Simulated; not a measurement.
Results of a calculation; reference values are marked as such.
Os VII, configuration [Kr] 4d10 4f14 5s2 5p5 5d3 (not the ground configuration). Code: a radial shooting solver on a logarithmic mesh with Libxc functionals. Model: scalar-relativistic Kohn-Sham, BLYP, spin-polarised, spherical densities, finite nucleus; open shells are filled with parallel spins first (spin-orbit coupling, left out, can overturn this in heavy ions); Fermi nuclear charge, rms radius 5.4126 fm.

Radial electron density D(r) = 4 pi r^2 rho(r):

```
   r/bohr * D(r) (the largest magnitude, 140, reaches the edge; | marks zero)
0.0007654 | *
 0.001013 |  *
  0.00134 |    *
 0.001773 |       *
 0.002346 |          *
 0.003104 |               *
 0.004107 |                     *
 0.005477 |                            *
 0.007247 |                                  *
 0.009589 |                                       *
  0.01269 |                                        *
  0.01679 |                                      *
  0.02221 |                                   *
  0.02939 |                                      *
   0.0392 |                                               *
  0.05186 |                                                      *
  0.06862 |                                                  *
   0.0908 |                                          *
   0.1201 |                                             *
    0.159 |                                                  *
   0.2103 |                                     *
   0.2805 |                          *
   0.3712 |                              *
   0.4911 |                          *
   0.6498 |              *
   0.8597 |       *
    1.138 |    *
    1.505 | *
    2.007 |*
    2.656 *
    3.514 *
     4.65 *
```

D(r) has 4 maxima, at r = 0.0119, 0.0549, 0.152, 0.399 bohr, and minima at 0.0229, 0.0984, 0.283 bohr, inside which lie 1.89, 11.05, 29.92 electrons.

Run time: the run behind this needed 0.39 s on one thread (processor not recorded).
